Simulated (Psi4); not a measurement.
Psi4 was given this input:
```
memory 2 GB

molecule {
1 2
Si    0.00000000   -0.00000000   -0.00000000
H     0.02874448    1.07228532    1.06628774
H    -0.02752798   -1.06593260    1.07267027
H     0.02752798    1.06593260   -1.07267027
H    -0.03736782   -1.39397092   -1.38617406
}

set {
  basis def2-svp
  reference uks
}

energy('pbe0')
print_variables()
```

Question: What total energy does PBE0/def2-SVP in Psi4 1.11 give?

Answer: -582.349547 Ry

Question: Predict the <S^2> from PBE0/def2-SVP.

Answer: 0.771

Question: What is the computed nuclear repulsion energy (PBE0/def2-SVP)?

Answer: 19.7111 Eh

These values belong to the state on which the SCF converged, which isn't shown to be the lowest.
